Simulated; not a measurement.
# Molecular dynamics of CH9NSSi

Input:

```yaml
crystal:
  periodic: [false, false, false]
  atoms:
    - { symbol: Si, position_ang: [-0.1987, -0.5156, 0.1153] }
    - { symbol: S, position_ang: [1.8961, 0.3546, 1.2209] }
    - { symbol: H, position_ang: [0.6243, -1.2615, -0.8451] }
    - { symbol: H, position_ang: [-1.0633, 0.3855, 0.8925] }
    - { symbol: "N", position_ang: [-0.9989, -1.9283, 0.6884] }
    - { symbol: H, position_ang: [1.0391, 1.0135, -0.2126] }
    - { symbol: C, position_ang: [0.0669, 1.2118, -1.1906] }
    - { symbol: H, position_ang: [1.2853, 1.2384, 1.9971] }
    - { symbol: H, position_ang: [-0.7075, -2.8647, 0.4617] }
    - { symbol: H, position_ang: [-1.6845, -1.9253, 1.4264] }
    - { symbol: H, position_ang: [-0.3545, 2.1573, -0.8525] }
    - { symbol: H, position_ang: [0.8188, 1.4232, -1.9566] }
    - { symbol: H, position_ang: [-0.7231, 0.7111, -1.7448] }
magnetization:
  spin_polarized: true
basis:
  gaussian: { orbitals: "6-31G" }
hamiltonian:
  xc: pbe
  dispersion: d4
md:
  timestep: 0.5
  n_steps: 150
  ensemble: nve
  temperature: 600.0
  initial_velocities: maxwell_boltzmann
  seed: 689853
```

Launched with:

```bash
$ dft run input.yaml --threads 1 --pin off --max-ram 2048MiB --backend cpu --events-out ev --progress --plain --runs-dir out
```

It starts from a rough guess of a transition structure, not a stationary point.

Output, in part (step lines, the closing report, with atoms numbered from 0):

```
md step     0: t =     0.00 fs  T =   600.0 K  F+E_penalty+E_count = -21369.50701425 eV  E_kin = 0.853116 eV  conserved = -21368.65389825 eV  (27 SCF iters)
[... lines left out ...]
Total energy: -21371.67543602 eV, -785.3945860317 hartree
Atom 0 at    -0.064509    -0.937187     0.695928 Å, force    -2.053082     0.832513    -1.129386 eV/Å
Atom 1 at     1.728544    -0.010289     1.394032 Å, force     2.313818     0.837922     1.667105 eV/Å
Atom 2 at     0.328841    -1.339330    -0.699140 Å, force     0.346811     0.394229    -0.146728 eV/Å
Atom 3 at    -1.019850     0.355612     0.765824 Å, force     0.170456    -1.376936    -0.058243 eV/Å
Atom 4 at    -0.838644    -2.440496     1.141348 Å, force    -0.142159     0.374577     0.567306 eV/Å
Atom 5 at     0.840451     3.753214    -2.533613 Å, force     1.048405     0.356971     0.425653 eV/Å
Atom 6 at     0.034938     3.262806    -3.034773 Å, force    -0.317803     0.180099    -3.297678 eV/Å
Atom 7 at     1.626162     0.511080     2.750681 Å, force    -0.376515    -0.562844    -1.205073 eV/Å
Atom 8 at    -0.502425    -3.337876     0.823674 Å, force     0.074545    -0.215015    -0.140241 eV/Å
Atom 9 at    -1.546189    -2.465747     1.855353 Å, force    -0.334415    -0.272215     0.434560 eV/Å
Atom 10 at    -0.453789     4.027700    -3.742328 Å, force     0.527227    -0.754515     0.851286 eV/Å
Atom 11 at     0.408597     2.421884    -3.743470 Å, force    -0.559424     0.972053     1.453208 eV/Å
Atom 12 at    -0.702873     2.981026    -2.314486 Å, force    -0.697865    -0.766838     0.578231 eV/Å
Dipole moment:    -0.445041    -0.330331     0.337166 e Å
```

The steps, from the saved trajectory:

```csv
time (fs),T (K),potential energy less start (eV),conserved less start (meV/atom)
0.0,600,0.000,0.00
2.5,647,-0.067,-0.06
5.0,613,-0.018,0.02
7.5,610,-0.016,-0.13
10.0,747,-0.209,0.01
12.5,1045,-0.636,-0.25
15.0,904,-0.430,0.13
17.5,1254,-0.933,-0.18
20.0,1368,-1.091,0.05
22.5,1722,-1.600,-0.35
25.0,1718,-1.590,-0.05
27.5,1690,-1.548,0.08
30.0,1962,-1.941,-0.36
32.5,1882,-1.822,0.08
35.0,2058,-2.077,-0.24
37.5,1870,-1.805,0.06
40.0,1973,-1.954,-0.13
42.5,1960,-1.934,0.00
45.0,2106,-2.144,-0.21
47.5,2092,-2.122,-0.07
50.0,2058,-2.073,0.04
52.5,2230,-2.322,-0.32
55.0,1974,-1.953,0.03
57.5,2017,-2.017,-0.18
60.0,1939,-1.904,0.01
62.5,2031,-2.036,-0.07
65.0,2139,-2.191,-0.19
67.5,2018,-2.017,-0.01
70.0,2001,-1.993,-0.16
72.5,1899,-1.846,0.07
75.0,2123,-2.168,-0.18
```

All steps were run. The conserved energy stayed within 0.37 meV per atom of its start (net change -0.18 meV per atom), so the integration is sound. The system heated up, since it started high on the potential surface and ran downhill. A run of 0.075 ps of so small a system gives no equilibrium averages. The orbitals stay closed-shell, which can raise the energy where a bond breaks towards radicals; this wasn't checked here. Limits of this set-up: no polarisation functions.

The step under study would form Si1–C7, S2–H6 and break Si1–S2, H6–C7. These pairs go: Si1–C7 2.18 → 5.62 Å, S2–H6 1.80 → 5.51 Å, Si1–S2 2.52 → 2.14 Å, H6–C7 1.39 → 1.07 Å. In the last frame they stand as before the step (other bonds may differ from the relaxed reactants and products). It ends as CH4 + H5NSSi. Pairs count as bonded within 1.25 times the sum of covalent radii (0.12 Å more for H–H).

Last frame:

```xyz
13
Properties=species:S:1:pos:R:3
Si -0.065 -0.937 0.696
S 1.728 -0.010 1.394
H 0.329 -1.339 -0.699
H -1.020 0.356 0.766
N -0.839 -2.441 1.141
H 0.841 3.753 -2.534
C 0.035 3.263 -3.035
H 1.626 0.511 2.751
H -0.502 -3.338 0.824
H -1.546 -2.466 1.855
H -0.454 4.028 -3.742
H 0.409 2.422 -3.744
H -0.703 2.981 -2.314
```

Time of the run: 7 min on 1 thread of Intel(R) Xeon(R) Platinum 8559C (Emerald Rapids), on a shared host, peak memory 0.16 GiB.
